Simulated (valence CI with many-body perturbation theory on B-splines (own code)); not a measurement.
E1 transitions of Db²³⁺

Method: valence CI with perturbative core correlation (CI+MBPT): four valence electrons over a frozen Dirac-Fock core [Xe] 4f14 5d10, radial functions for each j: 7 s, 7 p, 7 d, 7 f, 4 g, 2 h, with the one-electron correlation potential Σ1 (screened to all orders), the two-electron term Σ2, the three-electron term Σ3, Breit, model QED; selected single and double excitations, second order for the rest, scaled by the run's own slope (own B-spline code, finite nucleus).

No measured levels were compared; by estimate terms of the open shell hold to a few per cent of their energy, and close levels can change places; configurations with another count of f electrons can be misplaced by thousands of cm⁻¹. The start configuration was taken from a lighter ion of the sequence.

Lines 201 to 250 of 534 in falling wavelength, among levels below 343810 cm⁻¹, chosen from the strongest by gf and those to the six lowest levels. Wavelengths and rates use the calculated energies, so an error of 2000 cm⁻¹ moves a line at 848.2 Å by 1.7 % and its rate by three times that or more. Electric multipoles are in the length gauge, E1 and E2 with the static RPA response of the core. Weak lines are less certain than strong ones. Lines between different terms over intervals too small for the method are left out, as are lines whose strength nearly cancels. Where a level lies close to another of its J and parity, the split of strength between their lines is uncertain. The highest levels of a list are the least certain.

Levels are named by their leading jj configuration (3d3/2^4 stands for four electrons in 3d with j = 3/2), which in mixed levels can hold well under half, so a name can repeat and another be missing. Letters in brackets count levels of one name in rising energy.

```tsv
λ vac (Å)	Upper	Lower	A (s⁻¹)	S (a.u.)
848.2	(5f5/2^2 5f7/2^2) J=6 [e]	(5f5/2 5f7/2^2 6s) J=5 [d]	5.52e+05	2.16e-03
848.1	(5f5/2^2 5f7/2^2) J=7 [b]	(5f5/2 5f7/2^2 6s) J=6 [a]	1.11e+05	5.01e-04
847.6	(5f5/2 5f7/2^3) J=6 [a]	(5f5/2 5f7/2^2 6s) J=7 [c]	2.01e+05	7.86e-04
844.0	(5f5/2 5f7/2^3) J=3 [c]	(5f5/2 5f7/2^2 6s) J=4 [e]	2.27e+05	4.71e-04
843.8	(5f5/2 5f7/2^3) J=5 [b]	(5f5/2 5f7/2^2 6s) J=4 [e]	1.79e+05	5.85e-04
843.6	(5f5/2 5f7/2^3) J=4 [c]	(5f7/2^3 6s) J=5 [a]	2.59e+05	6.92e-04
840.0	(5f5/2 5f7/2^2 6s) J=3 [d]	(5f7/2^2 6s^2) J=4	2.66e+05	5.45e-04
839.7	(5f5/2 5f7/2^3) J=2 [a]	(5f5/2 5f7/2^2 6s) J=2 [b]	3.26e+05	4.77e-04
839.3	(5f5/2 5f7/2^2 6s) J=5 [a]	(5f5/2 5f7/2 6s^2) J=5	1.14e+05	3.67e-04
839.2	(5f5/2^2 5f7/2^2) J=4 [g]	(5f5/2 5f7/2^2 6s) J=3 [e]	3.34e+05	8.76e-04
838.4	(5f5/2^2 5f7/2^2) J=5 [d]	(5f5/2 5f7/2^2 6s) J=6 [b]	2.89e+05	9.26e-04
837.4	(5f5/2^2 5f7/2^2) J=4 [e]	(5f5/2 5f7/2^2 6s) J=3 [a]	3.06e+05	7.97e-04
836.2	(5f5/2 5f7/2^2 6s) J=2 [a]	(5f5/2 5f7/2 6s^2) J=3	1.34e+05	1.94e-04
835.5	(5f5/2 5f7/2^2 6s) J=3 [a]	(5f5/2 5f7/2 6s^2) J=3	8.31e+04	1.68e-04
835.1	(5f7/2^4) J=8	(5f7/2^3 6s) J=7	2.69e+05	1.31e-03
834.0	(5f5/2^2 5f7/2 6s) J=5 [b]	(5f5/2^2 6s^2) J=4	2.63e+04	8.27e-05
829.9	(5f5/2 5f7/2^2 6s) J=7 [c]	(5f5/2 5f7/2 6s^2) J=6	7.43e+05	3.14e-03
823.7	(5f5/2^2 5f7/2^2) J=4 [d]	(5f5/2 5f7/2^2 6s) J=5 [a]	2.68e+05	6.65e-04
823.2	(5f5/2 5f7/2^2 6s) J=4 [b]	(5f5/2 5f7/2 6s^2) J=3	2.66e+04	6.60e-05
821.8	(5f5/2^2 5f7/2^2) J=6 [f]	(5f7/2^3 6s) J=6	3.03e+05	1.08e-03
821.8	(5f7/2^4) J=5	(5f5/2 5f7/2^2 6s) J=4 [g]	2.13e+05	6.42e-04
820.2	(5f5/2^2 5f7/2^2) J=8 [c]	(5f5/2 5f7/2^2 6s) J=7 [b]	1.26e+06	5.86e-03
819.2	(5f5/2 5f7/2^3) J=7 [b]	(5f5/2 5f7/2^2 6s) J=6 [d]	3.02e+05	1.23e-03
817.5	(5f7/2^4) J=2	(5f7/2^3 6s) J=1	7.81e+05	1.05e-03
816.8	(5f5/2^2 5f7/2 6s) J=3 [e]	(5f5/2 5f7/2 6s^2) J=2	2.45e+05	4.60e-04
815.0	(5f5/2 5f7/2^3) J=3 [a]	(5f5/2 5f7/2^2 6s) J=3 [b]	4.73e+05	8.85e-04
812.1	(5f5/2 5f7/2^3) J=8 [b]	(5f7/2^3 6s) J=7	1.33e+06	5.96e-03
810.8	(5f5/2^2 5f7/2^2) J=3 [a]	(5f5/2^2 5f7/2 6s) J=3 [b]	2.82e+05	5.19e-04
809.1	(5f5/2^2 5f7/2^2) J=8 [b]	(5f5/2^2 5f7/2 6s) J=7 [b]	2.69e+05	1.20e-03
807.1	(5f5/2^2 5f7/2 6s) J=3 [c]	(5f5/2^2 6s^2) J=2	1.28e+05	2.32e-04
806.1	(5f5/2 5f7/2^2 6s) J=1 [a]	(5f5/2^2 6s^2) J=0	1.38e+05	1.07e-04
804.5	(5f7/2^3 6s) J=6	(5f7/2^2 6s^2) J=6	3.12e+05	1.04e-03
803.7	(5f5/2^2 5f7/2^2) J=7 [c]	(5f5/2 5f7/2^2 6s) J=7 [b]	1.96e+05	7.53e-04
802.4	(5f5/2 5f7/2^2 6s) J=5 [b]	(5f5/2 5f7/2 6s^2) J=4	2.75e+05	7.72e-04
801.1	(5f5/2 5f7/2^3) J=6 [a]	(5f5/2 5f7/2^2 6s) J=6 [c]	1.62e+05	5.33e-04
800.7	(5f5/2 5f7/2^3) J=4 [b]	(5f5/2 5f7/2^2 6s) J=5 [d]	1.87e+05	4.27e-04
799.6	(5f5/2^2 5f7/2^2) J=1 [b]	(5f5/2 5f7/2^2 6s) J=2 [c]	8.99e+05	6.81e-04
799.3	(5f5/2^2 5f7/2^2) J=5 [f]	(5f5/2 5f7/2^2 6s) J=6 [c]	6.01e+05	1.67e-03
797.1	(5f5/2 5f7/2^3) J=5 [c]	(5f7/2^3 6s) J=5 [a]	2.06e+05	5.66e-04
796.0	(5f5/2 5f7/2^3) J=3 [c]	(5f5/2 5f7/2^2 6s) J=2 [d]	5.88e+05	1.03e-03
795.2	(5f7/2^4) J=2	(5f7/2^3 6s) J=2 [a]	1.25e+06	1.55e-03
792.5	(5f5/2 5f7/2^2 6s) J=6 [b]	(5f5/2 5f7/2 6s^2) J=5	7.88e+04	2.52e-04
785.7	(5f5/2^2 5f7/2 6s) J=4 [b]	(5f5/2^2 6s^2) J=4	1.12e+05	2.41e-04
785.2	(5f5/2^2 5f7/2^2) J=5 [e]	(5f5/2 5f7/2^2 6s) J=5 [a]	1.82e+05	4.79e-04
784.2	(5f7/2^4) J=8	(5f7/2^3 6s) J=8	1.09e+06	4.41e-03
781.3	(5f5/2 5f7/2^2 6s) J=6 [d]	(5f5/2 5f7/2 6s^2) J=6	1.37e+05	4.20e-04
775.5	(5f5/2^2 5f7/2^2) J=3 [e]	(5f5/2 5f7/2^2 6s) J=4 [a]	8.94e+05	1.44e-03
774.7	(5f5/2^3 5f7/2) J=6 [b]	(5f5/2^2 5f7/2 6s) J=6 [b]	1.78e+05	5.30e-04
774.5	(5f5/2^2 5f7/2^2) J=5 [d]	(5f5/2^2 5f7/2 6s) J=4 [d]	8.31e+05	2.10e-03
774.3	(5f5/2 5f7/2^2 6s) J=3 [b]	(5f5/2 5f7/2 6s^2) J=3	4.49e+04	7.20e-05
```

Run time: the run behind this took 5.2 min (wall time) on one thread of Intel Xeon at 2.3 GHz. The host was shared with other jobs, which can slow a run.
